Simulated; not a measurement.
The gradient vanishes at this geometry of CH5NSi2 (drawn as [SiH3]C1=N[SiH2]1) (point group Cs).

```xyz
9

Si    -1.7047    -0.0537     0.0034
C      0.1644    -0.1606     0.1564
N      0.9365    -0.9247     0.8700
Si     1.9046     0.2279    -0.1396
H     -2.3422    -1.0525     0.8836
H     -2.0528    -0.2993    -1.4103
H     -2.1064     1.3154     0.3834
H      2.5701     1.3331     0.5588
H      2.6283    -0.3321    -1.2861
```
Charge 0, spin multiplicity 1.

Problem. Minimum or saddle, according to frozen-core MP2/def2-TZVP, restricted?

Solution. Minimum. Modes (cm⁻¹): 92, 170, 214, 425, 561, 575, 637, 646, 698, 701, 931, 958, 969, 972, 1005, 1499, 2298, 2310, 2314, 2338, 2359.
